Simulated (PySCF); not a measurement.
Level of theory: M06-2X/def2-TZVP // PBE0-D3(BJ)/def2-SVP (PySCF). All species are isolated molecules in the gas phase. One relaxed conformer stands for a flexible species; it need not be the lowest. Excitations are Tamm–Dancoff values on a coarser integration grid. The basis has no diffuse functions, so Rydberg states are missing or too high.

Reference species (SMILES): `[In]([NH2])([NH2])[NH2]` (neutral, multiplicity 1).

The HOMO is -8.18 eV and the HOMO–LUMO gap comes out as 7.98 eV. The T1 excitation (TDA) is 4.38 eV.

Changed species: `C[N](C)[In]([NH2])[N](C)C` (2 of 3 NH2 replaced by N(CH3)2; the reference has 0 of 3 NH2 replaced by N(CH3)2).

Task: Give the shifts of the HOMO, HOMO–LUMO gap and T1 excitation (TDA).

Result: the HOMO rises by 1.27 eV, to -6.91 eV; the HOMO–LUMO gap decreases by 1.25 eV, to 6.73 eV; the T1 excitation (TDA) decreases by 0.84 eV, to 3.54 eV.
